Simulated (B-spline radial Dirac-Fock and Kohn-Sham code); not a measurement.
**Relativistic shifts of the levels of Bk⁸⁶⁺**

System: berkelium as Bk⁸⁶⁺, configuration 1s2 2s2 2p6 3s1.

Both columns are ΔSCF binding energies of the configuration average from a radial B-spline solver: non-relativistic Hartree-Fock with a point nucleus, and Dirac-Fock with a finite nucleus and the Coulomb interaction alone, averaged over the two j levels with weights 2j+1.

```tsv
shell	Hartree-Fock (eV)	Dirac-Fock (eV)	shift (eV)	shift (%)
2p	27591.7	29910.5	+2318.83	+8.40
3s	12014.3	13941.8	+1927.56	+16.04
```

Relativity binds 2p, 3s more strongly, among those listed most of all 3s in relative terms.

Values without a named source are computed, but for edge energies of neutral atoms, which are taken from tables.
